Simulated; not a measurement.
Two members of one family (Series SivinylX3), computed with an electronic-structure code in the gas phase. Binding counts from free atoms in the multiplicity of their measured ground term, without zero-point energy. The structures are stationary points that may keep the symmetry of their start.

First: Si(vinyl)(OMe)3 (singlet, charge 0, PBE-D4/def2-SVP geometry).

Cartesian coordinates in Å:
```
Si -0.1564 0.0219 0.1692
C -1.8906 -0.2525 -0.4437
C -2.6907 0.7458 -0.8739
H -2.2829 -1.2871 -0.4600
H -2.3402 1.7915 -0.8748
H -3.7184 0.5637 -1.2341
O 0.1263 1.6562 0.0242
C 1.2654 2.3102 0.5569
H 1.4130 2.0662 1.6325
H 1.1220 3.4059 0.4599
H 2.1943 2.0318 0.0098
O 0.9383 -0.9243 -0.6812
C 1.0221 -0.9739 -2.0919
H 0.0341 -1.1707 -2.5692
H 1.7120 -1.7939 -2.3795
H 1.4181 -0.0243 -2.5181
O 0.1017 -0.3831 1.7644
C 0.3752 -1.6796 2.2628
H -0.5582 -2.2727 2.3946
H 0.8574 -1.5842 3.2585
H 1.0576 -2.2468 1.5936
```

```json
{"level": "PBE-D4/def2-SVP", "HOMO (eV)": "-6.17", "LUMO (eV)": "-1.35", "gap (eV)": "4.82", "binding per atom (eV)": "4.32"}
{"level": "PBE-D4/def2-TZVP", "HOMO (eV)": "-6.36", "LUMO (eV)": "-1.56", "gap (eV)": "4.80", "binding per atom (eV)": "4.30"}
{"level": "r2SCAN-D4/def2-TZVP", "HOMO (eV)": "-6.67", "LUMO (eV)": "-1.35", "gap (eV)": "5.31", "binding per atom (eV)": "4.23"}
{"level": "PBE0-D4/def2-SVP", "HOMO (eV)": "-7.67", "LUMO (eV)": "-0.35", "gap (eV)": "7.32", "binding per atom (eV)": "4.24"}
{"level": "PBE0-D4/def2-TZVP", "HOMO (eV)": "-7.77", "LUMO (eV)": "-0.55", "gap (eV)": "7.22", "binding per atom (eV)": "4.22"}
```

Second: Si(vinyl)(OAc)3 (singlet, charge 0, PBE-D4/def2-SVP geometry).

Cartesian coordinates in Å:
```
Si -0.458 0.003 -0.351
C -1.500 -0.760 -1.670
C -2.125 -1.942 -1.505
H -1.589 -0.209 -2.622
H -2.047 -2.510 -0.564
H -2.738 -2.390 -2.306
O -0.959 1.570 0.120
C -1.027 2.544 -0.830
C -1.417 3.876 -0.248
O -0.790 2.323 -2.004
H -1.494 4.632 -1.048
H -0.661 4.189 0.500
H -2.380 3.785 0.291
O 1.182 0.221 -0.761
C 2.024 -0.852 -0.766
C 3.453 -0.438 -0.985
O 1.627 -1.988 -0.585
H 4.090 -1.330 -1.115
H 3.789 0.138 -0.099
H 3.532 0.235 -1.861
O -0.692 -0.929 1.049
C 0.171 -0.958 2.111
C -0.205 -2.041 3.089
O 1.117 -0.205 2.212
H 0.421 -1.966 3.995
H -0.045 -3.026 2.605
H -1.280 -1.975 3.347
```

What does the change do? Estimate second minus first.


```tsv
level	Δ HOMO (eV)	Δ LUMO (eV)	Δ gap (eV)	Δ binding per atom (eV)
PBE-D4/def2-SVP	-0.03	-0.46	-0.43	0.55
PBE-D4/def2-TZVP	-0.01	-0.43	-0.41	0.52
r2SCAN-D4/def2-TZVP	-0.05	-0.43	-0.38	0.47
PBE0-D4/def2-SVP	-0.28	-0.47	-0.20	0.50
PBE0-D4/def2-TZVP	-0.24	-0.42	-0.18	0.47
```

Cost: 23 timed runs behind this (inputs of 21 to 27 atoms) took 5.5 s to 2.4 min of wall time each (median 16 s), on 2 to 4 threads of AMD EPYC 7R13 or Arm Neoverse V2, plus one NVIDIA H100 GPU for 11 of the runs. Of these: PBE-D4/def2-SVP single point (5 runs), 5.5 to 17 s each on 2 to 4 threads, plus one NVIDIA H100 GPU for one of the runs; r2SCAN-D4/def2-TZVP single point (3 runs), 14 to 22 s each on 2 to 4 threads, plus one NVIDIA H100 GPU for 2 of the runs; PBE0-D4/def2-TZVP single point (4 runs), 14 to 30 s each on 2 to 4 threads, plus one NVIDIA H100 GPU for 3 of the runs; PBE-D4/def2-SVP relaxation (2 runs), 44 s to 2.4 min each on 2 to 4 threads, plus one NVIDIA H100 GPU for one of the runs. This isn't a like-for-like benchmark. The hosts and some GPUs were shared, so the times are rough. The program was a development build.
